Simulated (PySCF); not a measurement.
Nuclear repulsion and electron count by hand

System: ClNa, charge +1, doublet, at a GFN2-xTB geometry (such geometries of metal compounds can be far from the true shape) (a state made from the parent by changing its charge; the spin is typed, not shown lowest). Level: WB97M-V/cc-pVDZ (PySCF). Sums are taken with unrounded values, so a last digit can differ.

Coordinates (Å):

```
atom        x        y         z
----  -------  -------  --------
Na1   0.00000  0.00000  -1.71520
Cl2   0.00000  0.00000   1.10983
```

Question: Work out the nuclear repulsion energy and the numbers of alpha and beta electrons.

Answer: In atomic units each pair adds Z_i Z_j / r_ij, with r in bohr (1 bohr = 0.529177 Å).
| pair | r (Å) | r (bohr) | Z_i Z_j | term (Eh) |
|---|---|---|---|---|
| Na1-Cl2 | 2.8250 | 5.3385 | 187 | 35.0283 |
The sum is 35.0283 Eh; PySCF gives 35.0283 Eh. The atomic numbers add up to 28, so at charge +1 there are 27 electrons; multiplicity 2 means 1 unpaired, so 14 alpha and 13 beta.
